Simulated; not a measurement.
Results of a calculation; reference values are marked as such.
The nuclear charge of the astatine ion At+ is varied continuously with 84 electrons held in [Hg] 6p4. Level of theory: scalar-relativistic Kohn-Sham, r2SCAN, spin-polarised, spherical densities, finite nucleus; open shells are filled with parallel spins first (spin-orbit coupling, left out, can overturn this in heavy ions); meta-GGA in the generalised Kohn-Sham scheme; Fermi nuclear charge, rms radius 5.5391 fm (a radial shooting solver on a logarithmic mesh with Libxc functionals). By the Hellmann-Feynman theorem dE/dZ = E(electron-nucleus)/Z, the electronic potential at the nucleus (averaged over a nucleus of fixed radius). The scalar-relativistic energy here is not variational (the density holds large components alone), so the two differ by a part that grows with Z.

\begin{tabular}{lrrrrr}
Z & E (hartree) & E(electron-nucleus)/Z (hartree) & HOMO & e(HOMO) (eV) & <r> HOMO (bohr) \\ \hline
84 & -22188.1470 & -660.877 & 6p & -4.817 & 2.849 \\
84.25 & -22355.4759 & -664.014 & 6p & -6.836 & 2.735 \\
84.5 & -22523.6102 & -667.157 & 6p & -8.979 & 2.639 \\
84.75 & -22692.5513 & -670.304 & 6p & -11.235 & 2.555 \\
85 & -22862.3008 & -673.458 & 6p & -13.598 & 2.480 \\
85.25 & -23032.8607 & -676.619 & 6p & -16.061 & 2.414 \\
85.5 & -23204.2327 & -679.786 & 6p & -18.619 & 2.353 \\
85.75 & -23376.4188 & -682.960 & 6p & -21.269 & 2.297 \\
86 & -23549.4208 & -686.141 & 6p & -24.007 & 2.246 \\
\end{tabular}

The central difference of E at Z = 85 is -680.619 hartree, to compare with the third column; the second derivative is -13 hartree.

Cost: 9 timed runs behind this took 0.22 to 0.24 s of wall time each (median 0.23 s), on one thread (processor not recorded).
